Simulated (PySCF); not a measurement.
Match the calculated data to a structure.

All candidates are C6H11NOSi.

| technique | computed result |
| --- | --- |
| 13C NMR | chemical shifts (computed TMS as zero) by class: 177.0 (1 C), 113.7 (1 C), 84.0 (1 C), 64.9 (1 C), 47.4 (1 C), 5.9 (1 C) ppm [GIAO PBE0/pcSseg-1] |
| 1H NMR | chemical shifts (computed TMS as zero) by class: 10.99 (1 H), 8.73 (1 H), 4.99 (2 H), 4.10 (2 H), 2.53 (2 H), 2.08 (3 H) ppm [GIAO PBE0/pcSseg-1] |
| NMR, other nuclei | isotropic shieldings of nuclei other than C and H, by class: -93 (1 N), 304 (1 O), 401 (1 Si) ppm [GIAO PBE0/pcSseg-1] |
| Dipole | 2.55 D [PBE0/pcSseg-1] |
| Rotational structure | rotational constants A, B, C: 1.758, 0.621, 0.491 GHz [GFN2-xTB] |

Gas-phase values; electronic properties from PySCF, density fitting. Levels stand in brackets. One conformer (not necessarily the lowest) at the GFN2-xTB geometry, without solvent, vibrations or thermal averaging. GFN2-xTB frequencies show an imaginary mode (24i cm⁻¹), so this geometry is no minimum at that level. NMR classes are plain means over equivalent atoms (diastereotopic ones count apart unless rotation or inversion swaps them), as if these changed places fast.

Question: Which candidate is it?
A. `[H]/N=C/CCO[SiH2]C#CC`
B. `C[C@@H]1C=C(C(N)=O)C[SiH2]1`
C. `N#C[C@@H]1CCO[SiH2]CC1`

Answer: A. It is `[H]/N=C/CCO[SiH2]C#CC`. Numbering: `[H]/[N:9]=[CH:8]/[CH2:7][CH2:6][O:5][SiH2:4][C:3]#[C:2][CH3:1]`. Its formula, C6H11NOSi, gives 3 degrees of unsaturation: 0 rings and 3 π bonds in the structure found. 6 carbons fall into 6 classes; from least to most shielded: imine carbon [C8] (177.0 ppm), alkyne carbon [C2] (113.7 ppm), alkyne carbon [C3] (84.0 ppm), sp3 carbon bound to oxygen [C6] (64.9 ppm), chain CH2 carbon [C7] (47.4 ppm), propargylic carbon [C1] (5.9 ppm). Hydrogen classes from least to most shielded: 1 H on an imine nitrogen, N9 (10.99 ppm), 1 H on an imine carbon, C8 (8.73 ppm), 2 H on an oxygen-bound silicon, Si4 (4.99 ppm), 2 H on an sp3 carbon bound to oxygen, C6 (4.10 ppm), 2 H on a chain CH2 carbon, C7 (2.53 ppm, a mean of values up to 0.6 ppm apart in this geometry), 3 H on a propargylic carbon, C1 (2.08 ppm). The other shieldings belong to: -93 ppm, imine nitrogen [N9]; 304 ppm, silyl ether oxygen [O5]; 401 ppm, oxygen-bound silicon [Si4]. The optimised geometry has point group C1 and is an asymmetric top.

The others, at the same levels:
- `N#C[C@@H]1CCO[SiH2]CC1` fails: its computed 13C shifts are 123.9 (1 C), 66.1 (1 C), 37.0 (1 C), 33.9 (1 C), 32.0 (1 C), 15.7 (1 C) ppm, 1H shifts are 5.05 (1 H), 4.99 (1 H), 4.69 (1 H), 4.32 (1 H), 3.20 (1 H), 2.44 (1 H), 1.93 (1 H), 1.68 (1 H), 1.54 (1 H), 1.50 (1 H), 0.57 (1 H) ppm and rotational constant A is 1.924 GHz (against 1.758 GHz).
- `C[C@@H]1C=C(C(N)=O)C[SiH2]1` fails: its computed 13C shifts are 168.8 (1 C), 147.7 (1 C), 146.7 (1 C), 29.2 (1 C), 21.2 (1 C), 16.7 (1 C) ppm, 1H shifts are 6.27 (1 H), 5.24 (1 H), 4.52 (1 H), 4.46 (1 H), 4.11 (1 H), 2.52 (1 H), 2.37 (1 H), 1.78 (1 H), 1.27 (3 H) ppm and rotational constant A is 2.499 GHz (against 1.758 GHz).

Each candidate is one conformer, not necessarily the lowest. The conformers computed, where there is a choice (atom-mapped SMILES and torsion angles):
- `[H]/[N:9]=[CH:8]/[CH2:7][CH2:6][O:5][SiH2:4][C:3]#[C:2][CH3:1]`: C3–Si4–O5–C6 59°, Si4–O5–C6–C7 -171°, O5–C6–C7–C8 67°, C6–C7–C8–N9 128°

The conformers of `N#C[C@@H]1CCO[SiH2]CC1` and `C[C@@H]1C=C(C(N)=O)C[SiH2]1` aren't listed.

Run times: 3 timed runs behind this (PBE0/pcSseg-1 NMR shielding; inputs of 20 atoms) needed 41 to 60 s of wall time each, on one thread of Arm Neoverse V1 or Intel Xeon Platinum 8488C. The hosts were shared with other jobs, which can slow a run.
